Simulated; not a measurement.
Polarisabilities and homonuclear dispersion coefficients (atomic units). Level of theory: scalar-relativistic Kohn-Sham, LDA (Slater exchange, VWN5 correlation), spin-unpolarised, spherical densities, finite nucleus; Fermi nuclear charge, rms radius of each element as measured or else 0.836 A^(1/3) + 0.57 fm (a radial shooting solver on a logarithmic mesh with Libxc functionals). Response by self-consistent Sternheimer equations with the Hartree and adiabatic LDA kernel, the relativistic mass of each level held fixed and spin-orbit coupling left out. For heavy and open-shell atoms this level of theory can miss by tens of per cent. "Uncoupled" leaves out the induced potential. Quadrupole and octupole values are given only where no p, d or f shell is open.

| species | configuration | alpha1 (bohr^3) | alpha1, uncoupled | C6 | recommended alpha1 |
|---|---|---|---|---|---|
| Md | [Rn] 5f13 7s2 | 105.1 | 184.0 | 1417 | 109 +/- 20 |
| Md+ | [Rn] 5f13 7s1 | 42.95 | 71.39 | 359.9 | - |
| Md2+ | [Rn] 5f13 | 9.225 | 22.53 | 65.99 | - |
| Md3+ | [Rn] 5f12 | 6.557 | 14.45 | 45.77 | - |
| Md4+ | [Rn] 5f11 | 5.150 | 10.59 | 34.03 | - |
| Md5+ | [Rn] 5f10 | 4.242 | 8.304 | 26.31 | - |
| Md6+ | [Rn] 5f9 | 3.597 | 6.782 | 20.89 | - |

Recommended values: Schwerdtfeger and Nagle, table of static dipole polarisabilities (2023 update), measured or computed.

Beside tabulated values, note that spin-unpolarised runs miss the spin-polarisation part of the exchange energy of open shells.

Cost: 7 timed runs behind this took 1.1 to 1.3 s of wall time each (median 1.1 s), on one thread (processor not recorded).
